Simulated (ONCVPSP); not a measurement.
## Plane-wave convergence, ONCV potential for beryllium (Be)

Be (Z = 4), optimised norm-conserving Vanderbilt (ONCV), made with ONCVPSP 4.0.1 (PBE, scalar-relativistic). Core [He], reference 2s2. Waves: 2s: rc 1.45 bohr, ncon 4, nbas 8, qcut 5.4 1/bohr, 2 projectors, debl 1.1 Ha; p scattering state at 0.12 Ha: rc 1.35 bohr, ncon 4, nbas 9, qcut 5.6 1/bohr, 1 projector; d scattering state at 0.16 Ha: rc 1.10 bohr, ncon 4, nbas 9, qcut 9 1/bohr, 2 projectors, debl 2.8 Ha. Local part: polynomial inside 0.95 bohr (lpopt 5, dvloc0 2 Ha). Core correction: Teter function, fcfact 3.75, rcfact 1.25.

Question: For each optimised wave give the share of its norm inside rc, the residual kinetic energy above qcut (Ha) and the cutoffs (Ha) for errors of 10, 1, 0.1 and 0.01 mHa per electron.

Answer:

```tsv
wave	norm inside rc	residual KE	10 mHa	1 mHa	0.1 mHa	0.01 mHa
2s	0.131	3.4e-05	3.1	6.2	8.8	66.4
s projector 2	0.163	2.5e-03	5.3	31.6	103.2	119.1
p projector 1	0.266	7.9e-04	9.0	15.1	83.8	146.7
d projector 1	0.000	1.1e-08	0.8	1.9	4.3	11.3
d projector 2	0.072	2.8e-06	8.8	19.0	28.3	36.3
```

The occupied waves need 6.2 Ha and 8.8 Ha for 1 and 0.1 mHa. Rows with under 1 % of the norm inside rc give no meaningful cutoff. The cutoffs count occupied waves only; projector 2 of the s channel, the hardest unoccupied one, needs 32 Ha at the loose tolerance.

Timing: the ONCVPSP run behind this took 2.6 s (wall time) on one thread (processor not recorded).
